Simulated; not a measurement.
Reaction (formal exchange of groups at the Si–O bond): `[SiH3]BO[SiH3]` + `CCO` → `CC(O)[SiH3]` + `OB[SiH3]`

Gas-phase electronic energies from the program, PBE0-D4/def2-TZVP geometries. CCSD(T)/CBS is the MP2 limit (def2-TZVPP, def2-QZVPP) plus CCSD(T) − MP2 in def2-TZVPP, frozen cores. Each species was taken in one conformer, which may not be the lowest.

```tsv
species	MP2/def2-QZVPP energy (Eh)
`[SiH3]BO[SiH3]`	-682.27176
`CCO`	-154.79876
`CC(O)[SiH3]`	-445.03904
`OB[SiH3]`	-391.99162
```

(1) Work out ΔE.

Largest T1 diagnostic among the species: 0.014.

Answers

(1) ΔE = (-445.03904) + (-391.99162) − (-682.27176) − (-154.79876) = 0.03986 Eh = +1.08 eV. CCSD(T)/CBS gives +1.06 eV.

The D4 term adds −0.03 eV with B3LYP and −0.02 eV with PBE0; it sums over pairs of atoms, weighted by their polarisabilities, and B3LYP, whose exchange is more repulsive, gets the larger term. From r2SCAN to r2SCAN0 (25 % exact exchange), in def2-TZVPP and without D4, ΔE moves by +0.03 eV. At CCSD(T), def2-SVP lies −0.12 eV from the extrapolated value and def2-TZVPP −0.00 eV.

B3LYP here is the variant with VWN-RPA as its local correlation; programs differ in this.

Wall-clock times of runs on species here (8 to 12 atoms): PBE0-D4/def2-TZVPP single point (4 runs), 1.9 to 4.3 s each; PBE0-D4/def2-TZVP vibrational analysis (4 runs), 57 s to 3.1 min each. They ran on 2 to 4 threads of various Arm Neoverse and Intel Xeon processors (where recorded). Some hosts were shared, and the program was a development build.
